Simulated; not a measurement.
Input for the program:
Input:
```yaml
crystal:
  periodic: [false, false, false]
  atoms:
    - {symbol: Se, position_ang: [0.00000000, 0.00000000, 0.00000000]}
basis:
  gaussian:
    orbitals: 6-31G*
hamiltonian:
  xc: r2scan
magnetization: {spin_polarized: true, initial_magnetization: 2}
```

Problem. What does this run give for the <S^2>, number of basis functions, total energy?

Solution. 
* **<S^2>**: 2.003
* **number of basis functions**: 35
* **total energy**: -2401.1782 Eh
